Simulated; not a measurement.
Minus the highest occupied eigenvalue as an estimate of the ionisation energy, Ir40+ to Ir59+. The LB94 potential has the -1/r tail that LDA and GGA lack but no energy functional. All-electron calculation, scalar-relativistic Kohn-Sham, LB94 model potential, spin-polarised, spherical densities, finite nucleus; open shells are filled with parallel spins first (spin-orbit coupling, left out, can overturn this in heavy ions); Fermi nuclear charge, rms radius 5.4032 fm. Program: a radial shooting solver on a logarithmic mesh with Libxc functionals.

| species | configuration | HOMO | -e(HOMO) (eV) | <r> (bohr) | IE, NIST (eV) | kind |
|---|---|---|---|---|---|---|
| Ir40+ | [Kr] 4d1 | 4d up | 1846.6 | 0.393 | 1857 | theory |
| Ir41+ | [Kr] | 4p | 2119.9 | 0.393 | 2083 | theory |
| Ir42+ | [Ar] 3d10 4s2 4p5 | 4p down | 2178.9 | 0.390 | 2139 | theory |
| Ir43+ | [Ar] 3d10 4s2 4p4 | 4p down | 2238.4 | 0.388 | 2201 | theory |
| Ir44+ | [Ar] 3d10 4s2 4p3 | 4p up | 2303.5 | 0.386 | 2258 | theory |
| Ir45+ | [Ar] 3d10 4s2 4p2 | 4p up | 2363.9 | 0.384 | 2435 | theory |
| Ir46+ | [Ar] 3d10 4s2 4p1 | 4p up | 2424.8 | 0.381 | 2500 | theory |
| Ir47+ | [Ar] 3d10 4s2 | 4s | 2682.0 | 0.370 | 2656 | theory |
| Ir48+ | [Ar] 3d10 4s1 | 4s up | 2747.1 | 0.368 | 2720 | semi-emp. |
| Ir49+ | [Ar] 3d10 | 3d | 4555.0 | 0.168 | 4540 | theory |
| Ir50+ | [Ar] 3d9 | 3d down | 4689.2 | 0.167 | 4668 | theory |
| Ir51+ | [Ar] 3d8 | 3d down | 4824.6 | 0.165 | 4806 | theory |
| Ir52+ | [Ar] 3d7 | 3d down | 4961.1 | 0.164 | 4952 | theory |
| Ir53+ | [Ar] 3d6 | 3d down | 5098.6 | 0.163 | 5092 | theory |
| Ir54+ | [Ar] 3d5 | 3d up | 5266.5 | 0.162 | 5229 | theory |
| Ir55+ | [Ar] 3d4 | 3d up | 5408.8 | 0.160 | 5466 | theory |
| Ir56+ | [Ar] 3d3 | 3d up | 5552.2 | 0.159 | 5609 | theory |
| Ir57+ | [Ar] 3d2 | 3d up | 5696.7 | 0.158 | 5765 | theory |
| Ir58+ | [Ar] 3d1 | 3d up | 5842.1 | 0.157 | 5910 | theory |
| Ir59+ | [Ar] | 3p | 6433.8 | 0.176 | 6315 | theory |

Reference values: NIST Atomic Spectra Database (exp. = measured, semi-emp. = semi-empirical, theory = theoretical value adopted there). Open shells are spherical and high-spin; term and fine-structure splittings are not resolved. Spin-orbit splitting is averaged out at the scalar-relativistic level.

Timing: 20 timed runs behind this took 0.1 to 0.16 s of wall time each (median 0.13 s), on one thread (processor not recorded).
